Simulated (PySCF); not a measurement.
All values below come from CAM-B3LYP-D3(BJ)/def2-TZVP // CAM-B3LYP-D3(BJ)/def2-SVP (PySCF 2.14.0). All species are isolated molecules in the gas phase. One relaxed conformer stands for a flexible species; it need not be the lowest. Excitations are Tamm–Dancoff values on a coarser integration grid. The basis has no diffuse functions, so Rydberg states are missing or too high.

Reference species (SMILES): `C[N](C)[In]([N](C)C)[N](C)C` (neutral, multiplicity 1).

```yaml
HOMO–LUMO gap: 7.40 eV
T1 excitation (TDA): 3.64 eV
```

Changed species: `C[N](C)[InH][N](C)C` (C–N–In–N torsion -170°, N–In–N–C torsion 9°) (1 of 3 N(CH3)2 replaced by H; the reference has 0 of 3 N(CH3)2 replaced by H).

What does the change do to the HOMO–LUMO gap and T1 excitation (TDA)?

the HOMO–LUMO gap decreases by 0.41 eV, to 6.99 eV; the T1 excitation (TDA) stays essentially unchanged.
